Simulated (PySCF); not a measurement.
Order these species by their calculated properties.

Species are written as SMILES; each is one conformer at its optimised geometry, gas phase, non-relativistic unless stated. Electronic properties by PySCF.

The conformers computed, where there is a choice (atom-mapped SMILES and torsion angles):
- `[CH3:1][S:2](=[O:3])(=[O:4])[CH2:5][C@H:6]([F:7])[C:8]#[N:9]`: C1–S2–C5–C6 79°, S2–C5–C6–F7 -74°
- `[CH:1]#[C:2][Si:3]([CH3:4])([CH3:5])[S:6][CH3:7]`: C2–Si3–S6–C7 -55°
- `[CH2:1]=[CH:2][SiH2:3]/[CH:4]=[CH:5]/[S:6][CH3:7]`: C1–C2–Si3–C4 51°, C2–Si3–C4–C5 12°, C4–C5–S6–C7 -1°
- `[CH2:1]=[C:2]1[CH2:3][C@@H:4]1[CH2:5][S:6][SiH3:7]`: C3–C4–C5–S6 -142°, C4–C5–S6–Si7 -63°
- `[CH3:1][C:2]#[C:3][CH2:4][S:5][SiH2:6][CH3:7]`: C3–C4–S5–Si6 66°, C4–S5–Si6–C7 176°
- `[CH2:1]=[CH:2][CH2:3][C@@H:4]1[CH2:5][SiH2:6][S:7]1`: C1–C2–C3–C4 120°, C2–C3–C4–C5 -68°

The conformers of `CC1=CCC[SiH2]S1` aren't listed.

**Question.** Rank by lowest triplet excitation (Tamm–Dancoff), lowest first (TDA PBE0/def2-SVPD at GFN2-xTB geometries).
A. `C=C[SiH2]/C=C/SC`
B. `C#C[Si](C)(C)SC`
C. `CS(=O)(=O)C[C@H](F)C#N`
D. `CC1=CCC[SiH2]S1`
E. `C=C1C[C@@H]1CS[SiH3]`

**Answer.** A (3.74 eV), D (3.96 eV), E (4.41 eV), B (4.84 eV), C (6.20 eV).

**Question.** By how much do the two ends of that ranking differ?

**Answer.** By 2.46 eV, between `CS(=O)(=O)C[C@H](F)C#N` and `C=C[SiH2]/C=C/SC`.

**Question.** Rank by HOMO–LUMO gap, highest first (PBE0/def2-SVPD at GFN2-xTB geometries).
A. `CS(=O)(=O)C[C@H](F)C#N`
B. `CC#CCS[SiH2]C`
C. `C=CC[C@@H]1C[SiH2]S1`
D. `C(=C)[SiH2]/C=C/SC`

**Answer.** A (8.19 eV), B (6.70 eV), C (6.35 eV), D (5.71 eV).

**Question.** Rank by dipole moment, highest first (PBE0/def2-SVPD at GFN2-xTB geometries).
A. `CS(=O)(=O)C[C@H](F)C#N`
B. `C#C[Si](C)(C)SC`
C. `C=C[SiH2]/C=C/SC`
D. `C1[C@@H](CC=C)S[SiH2]1`

**Answer.** A (3.20 D), D (2.02 D), B (1.62 D), C (0.82 D).

**Question.** Give the two extremes of that set in atomic units.

**Answer.** `C=C[SiH2]/C=C/SC`: 0.32 au; `CS(=O)(=O)C[C@H](F)C#N`: 1.26 au.

**Question.** Rank by static isotropic polarisability, highest first (PBE0/def2-SVPD at GFN2-xTB geometries).
A. `CS/C=C/[SiH2]C=C`
B. `CS(=O)(=O)C[C@H](F)C#N`
C. `CC#CCS[SiH2]C`
D. `CC1=CCC[SiH2]S1`
E. `C#C[Si](C)(C)SC`

**Answer.** A (111.7 au), C (108.9 au), E (105.6 au), D (103.2 au), B (78.6 au).

**Question.** By how much do the two ends of that ranking differ?

**Answer.** By 33.1 au, between `C=C[SiH2]/C=C/SC` and `CS(=O)(=O)C[C@H](F)C#N`.

**Question.** Rank by electronic spatial extent ⟨r²⟩ about the centre of nuclear charge, highest first (PBE0/def2-SVPD at GFN2-xTB geometries).
A. `C(/[SiH2]C=C)=C\SC`
B. `N#C[C@H](CS(=O)(C)=O)F`
C. `C#C[Si](C)(C)SC`
D. `[SiH2](C)SCC#CC`
E. `C=CC[C@@H]1C[SiH2]S1`

**Answer.** A (1679 bohr²), D (1642 bohr²), B (1496 bohr²), E (1338 bohr²), C (1239 bohr²).

**Question.** By how much do the two ends of that ranking differ?

**Answer.** By 440 bohr², between `C=C[SiH2]/C=C/SC` and `C#C[Si](C)(C)SC`.

**Question.** Rank by lowest singlet excitation, lowest first (TDDFT PBE0/def2-SVPD at GFN2-xTB geometries).
A. `C#C[Si](C)(C)SC`
B. `C=C1C[C@@H]1CS[SiH3]`
C. `CS(=O)(=O)C[C@H](F)C#N`
D. `C=C[SiH2]/C=C/SC`

**Answer.** D (4.82 eV), A (5.19 eV), B (5.52 eV), C (7.04 eV).

Run times: 7 timed runs behind this (TDDFT PBE0/def2-SVPD; inputs of 15 to 17 atoms) took 74 s to 2.1 min of wall time each (median 84 s), on one thread of Arm Neoverse N1 (where recorded). Some hosts were shared with other jobs, which can slow a run.
